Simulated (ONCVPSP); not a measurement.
Pseudopotential generation for Gd (Z = 64): ONCV, PBEsol, scalar-relativistic.

Gd (Z = 64), optimised norm-conserving Vanderbilt (ONCV), made with ONCVPSP 4.0.1 (PBEsol, scalar-relativistic). Core [Kr] 4d10, reference 4f7 5s2 5p6 5d1 6s2. Waves: 5s+6s: rc 2.50 bohr, ncon 4, nbas 7, qcut 6.4 1/bohr, 2 projectors; 5p: rc 2.50 bohr, ncon 4, nbas 7, qcut 5.2 1/bohr, 2 projectors, debl 3.2 Ha; 5d: rc 3.35 bohr, ncon 3, nbas 8, qcut 4.8 1/bohr, 3 projectors, debl 1.7 Ha; 4f: rc 1.30 bohr, ncon 4, nbas 8, qcut 15.5 1/bohr, 1 projector. Local part: polynomial inside 1.25 bohr (lpopt 5, dvloc0 0 Ha). Core correction: polynomial model core, fcfact 0.45.

All-electron outer shells of the reference configuration (PBEsol, scalar-relativistic, ld1.x):

| shell | level (eV) | outermost node (bohr) | outermost maximum (bohr) |
| --- | --- | --- | --- |
| 4d | -147.59 | 0.27 | 0.56 |
| 5s | -49.77 | 0.65 | 1.20 |
| 5p | -27.28 | 0.70 | 1.35 |
| 4f | -8.73 | – | 0.56 |
| 6s | -4.15 | 1.60 | 3.37 |
| 5d | -2.56 | 0.79 | 1.97 |

Q: Estimate the cutoffs (Ha) at which the residual kinetic energy of the hardest occupied pseudo-wave falls to 1 and 0.1 mHa per electron.

A: 90 Ha and 100 Ha.

Q: Does the potential have ghost states?

A: No bound ghost flagged; GHOST(+) flagged for s at 5.7 eV, d at 108.4 eV, p at 140.3 eV.

Q: Which valence shell sets the plane-wave cutoff?

A: 4f: 90 Ha for 1 mHa per electron, against 11 Ha for 5s.

Its largest configuration-test error is -7.1 meV (4f7 5s2 5p6 5d1 6s0). 1 of 4 tests not solved or not reliable.

Run time: the ONCVPSP run behind this took 8.1 s (wall time) on one thread (processor not recorded).
